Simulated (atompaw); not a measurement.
Hg: PAW (atompaw) pseudisation with PBE, scalar-relativistic reference atom.

atompaw 4.2.0.5 input, output lines left out:

```
Hg 80
GGA-PBE scalarrelativistic loggrid 2001 logderivrange -3 5 201
6 6 5 4 0 0
6 0 1
6 1 0
0 0 0
c
c
c
c
c
v
c
c
c
c
v
c
c
v
c
2
2.90 2.35 2.10 2.10
y
0.5
n
y
-0.2
n
y
2.05
n
custom rrkj vanderbiltortho sinc
3 1 troulliermartins
1.80
1.80
2.90
2.90
2.90
2.90
```

All-electron outer shells of the reference configuration (PBE, scalar-relativistic, ld1.x):

```csv
shell,level (eV),outermost node (bohr),outermost maximum (bohr)
4f,-104.93,–,0.37
5p,-75.62,0.51,0.93
5d,-18.84,0.55,1.17
6s,-14.71,1.08,2.13
6p,-7.45,1.27,2.87
```

**Question.** Does the generator finish with these settings?

**Answer.** Yes, a potential is produced.

**Question.** Estimate the cutoffs (Ry, on a coarse ladder) from which the occupation-weighted sum of valence levels, in a spherical-Bessel basis at the reference potential, stays within 10 and 1 mRy of its value at 400 Ry.

**Answer.** 12 Ry and 21 Ry.

**Question.** What does a ghost test show?

**Answer.** Ghost state, extra bound levels that the all-electron valence spectrum of the same l lacks: s at -117.2 eV. A true bound ghost makes a file unfit for plane-wave use. The logarithmic derivative shows an extra or strongly shifted pseudo pole above the reference energy (p near 0.54 Ry).

**Question.** Is the overlap operator S = 1 + Σ q|β⟩⟨β| positive definite (Bessel basis up to 400 Ry)?

**Answer.** Yes: its lowest eigenvalue is 0.38 (p channel).

Run time: the atompaw run behind this took 21 s on one thread (processor not recorded).
